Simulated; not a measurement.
Species: Rb V. Configuration: [Ar] 3d10 4s2 4p3 (the NIST ground configuration). All-electron calculation, non-relativistic Kohn-Sham, exchange-only B88, spin-polarised, spherical densities, point nucleus; open shells are filled with parallel spins first (spin-orbit coupling, left out, can overturn this in heavy ions); relativity is left out, which matters for an element this heavy. Program: a radial shooting solver on a logarithmic mesh with Libxc functionals.

Normalised radial functions P(r) = r R(r), r in bohr:

```
   r/bohr * 3d down, o 4p up (the largest magnitude, 1.38, reaches the edge; | marks zero, & curves that meet)
 0.003389                             &
 0.004413                             &
 0.005701                             &
 0.007423                             &
 0.009589                             &
  0.01249                             &
  0.01613                             *o
    0.021                             *o
  0.02735                             * o
  0.03533                             |* o
    0.046                             |*  o
  0.05942                             | *  o
  0.07737                             |  * o
  0.09995                             |     &
   0.1301                             |    o    *
   0.1695                             | o           *
   0.2189                           o |                   *
    0.285                      o      |                        *
   0.3682                    o        |                          *
   0.4794                      o      |                         *
   0.6193                            o|                     *
   0.8064                             |       o      *
     1.05                             |       *      o
    1.356                             |   *             o
    1.766                             |*             o
    2.282                             *        o
    2.971                             *   o
    3.838                             *o
    4.997                             &
```

3d down: eigenvalue -156.29 eV, 0 radial nodes, <r> = 0.520 bohr, 90 % of the charge inside 0.844 bohr. 4p up: eigenvalue -60.995 eV, 2 radial nodes at r = 0.190, 0.642 bohr, <r> = 1.52 bohr, 90 % of the charge inside 2.23 bohr.

Timing: the calculation behind this took 0.12 s on one thread (processor not recorded).
